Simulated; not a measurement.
Reactions of CH8AlNOSi, SMILES `C[NH][AlH][O][SiH3]`.

Calculated with an electronic-structure code (gas phase, PBE0-D4/def2-TZVP geometries, no zero-point term in ΔE). CCSD(T)/CBS adds triple-zeta CCSD(T) − MP2 to the extrapolated MP2 energy (def2 sets, frozen cores). This one scheme is used for every species. DFT in def2-TZVPP. For Br outer-core shells are correlated without core-valence functions, which leaves a few kJ/mol of doubt a bond. Scalar relativity is left out up to krypton. One conformer a species, not always the lowest.

| reaction | ωB97X-V (kcal/mol) |
| --- | --- |
| `C[NH][AlH][O][SiH3]` + `NCS` → `NC([SiH3])S` + `C[NH][AlH][OH]` | 28.1 |
| `C[NH][AlH][O][SiH3]` → `[NH2][Al]([OH])[CH2][SiH3]` | 4.6 |
| `C[NH][AlH][O][SiH3]` + `[OH][Al]([F])[Br]` → `[SiH3][O][AlH][Br]` + `C[NH][Al]([OH])[F]` | -1.1 |
| `C[NH][AlH][O][SiH3]` → `[AlH2][O][SiH3]` + `C=N` | 53.8 |
| `C[NH][AlH][O][SiH3]` + `CNB[SiH3]` → `CN([SiH3])B[SiH3]` + `C[NH][AlH][OH]` | 20.8 |
| `C[NH][AlH][O][SiH3]` → `C[NH][AlH][OH]` + `[SiH2]` | 85.7 |
| `C[NH][AlH][O][SiH3]` + `C[SiH2]B(F)S` → `C[SiH2][AlH][O][SiH3]` + `CNB(F)S` | -10.1 |
| `C[NH][AlH][O][SiH3]` + H–F → `C[NH][AlH][F]` + `O[SiH3]` | -6.5 |
| `C[NH][AlH][O][SiH3]` + `O[SiH2]CCl` → `O[SiH]([SiH3])CCl` + `C[NH][AlH][OH]` | 27.7 |
| `C[NH][AlH][O][SiH3]` + `O[SiH](F)[SiH3]` → `C[NH][AlH][F]` + `O[SiH]([SiH3])O[SiH3]` | 0.5 |

(1) Give the CCSD(T)/CBS values in the same order. (Best estimate.)

Largest T1 diagnostic: 0.014, for `[SiH2]`.

Answers

(1) The program gave: 28.0, 3.0, -1.0, 52.9, 20.1, 83.4, -9.2, -5.4, 28.1, 0.0 kcal/mol.

Wall-clock times of runs on species here (2 to 15 atoms): PBE0-D4/def2-TZVPP single point (23 runs), 0.15 to 10 s each on 2 to 4 threads; PBE0-D4/def2-TZVP vibrational analysis (16 runs), 0.9 s to 5 min each on 2 to 4 threads, plus one NVIDIA H100 GPU for one of the runs. They ran on various AMD EPYC, Arm Neoverse and Intel Xeon processors (where recorded). Some hosts and some GPUs were shared, so the times are rough. The program was a development build.
